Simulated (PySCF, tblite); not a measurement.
C6H8P2.
Numbering: `[CH3:1][CH2:2][c:3]1[cH:4][cH:5][p:6][cH:7][p:8]1` (hydrogens: H9, H10, H11 on C1; H12, H13 on C2; H14 on C4; H15 on C5; H16 on C7)

The geometry is computed with GFN2-xTB (gas phase).

(1) List the bond lengths, angles and torsions at this level.

## Answers

(1) 
```json
{"bond": "C1–C2", "length (Å)": "1.529"}
{"bond": "C2–C3", "length (Å)": "1.507"}
{"bond": "C3–C4", "length (Å)": "1.384"}
{"bond": "C4–C5", "length (Å)": "1.381"}
{"bond": "C5–P6", "length (Å)": "1.733"}
{"bond": "P6–C7", "length (Å)": "1.728"}
{"bond": "C7–P8", "length (Å)": "1.726"}
{"bond": "C3–P8", "length (Å)": "1.747"}
{"bond": "C1–H9, C1–H10, C1–H11", "length (Å)": "1.088"}
{"bond": "C2–H12, C2–H13", "length (Å)": "1.093"}
{"bond": "C4–H14", "length (Å)": "1.087"}
{"bond": "C5–H15", "length (Å)": "1.084"}
{"bond": "C7–H16", "length (Å)": "1.087"}
```

Bonds in one row agree within 0.01 Å and their mean is given. A selection of angles:
```json
{"angle": "C2–C1–H9", "degrees": "110.0"}
{"angle": "C2–C1–H10", "degrees": "110.5"}
{"angle": "H9–C1–H10", "degrees": "108.8"}
{"angle": "H9–C1–H11", "degrees": "108.3"}
{"angle": "C1–C2–C3", "degrees": "110.2"}
{"angle": "C1–C2–H12", "degrees": "109.5"}
{"angle": "C3–C2–H12", "degrees": "110.0"}
{"angle": "H12–C2–H13", "degrees": "108.3"}
{"angle": "C2–C3–C4", "degrees": "118.4"}
{"angle": "C2–C3–P8", "degrees": "115.4"}
{"angle": "C4–C3–P8", "degrees": "126.1"}
{"angle": "C3–C4–C5", "degrees": "127.8"}
{"angle": "C3–C4–H14", "degrees": "115.9"}
{"angle": "C5–C4–H14", "degrees": "116.3"}
{"angle": "C4–C5–P6", "degrees": "128.3"}
{"angle": "C4–C5–H15", "degrees": "116.9"}
{"angle": "P6–C5–H15", "degrees": "114.7"}
{"angle": "C5–P6–C7", "degrees": "102.3"}
{"angle": "P6–C7–P8", "degrees": "131.9"}
{"angle": "P6–C7–H16", "degrees": "114.3"}
{"angle": "P8–C7–H16", "degrees": "113.8"}
{"angle": "C3–P8–C7", "degrees": "103.5"}
```

Torsions: C1–C2–C3–C4 -86° (synclinal). The mirror-image conformer, all signs reversed, is as good.

The 6-membered ring C3–C4–C5–P6–C7–P8 has internal angles of 102.3° to 131.9°; it is planar, 0.00 Å rms from its mean plane, widest ring torsion 1°. The C–P distances run from 1.726 Å (C7–P8, aromatic) to 1.747 Å (C3–P8, aromatic), a spread of 0.021 Å. Of the pairs four or more bonds apart, H12···H14 is among the closest relative to their van der Waals radii: 2.35 Å, 98 % of the sum of Bondi's values. The C–C distances run from 1.381 Å (C4–C5, aromatic) to 1.529 Å (C1–C2, drawn single), a spread of 0.148 Å.

Point group: C1 (no symmetry element, even within 0.4 Å). Its GFN2-xTB frequencies are all real (lowest 47 cm⁻¹). The numbers are those of one conformer.

Timing: one of the runs behind this, the PBE0/pcSseg-1 NMR shielding run (16 atoms in its input), took 50 s of wall time on one thread (processor not recorded).
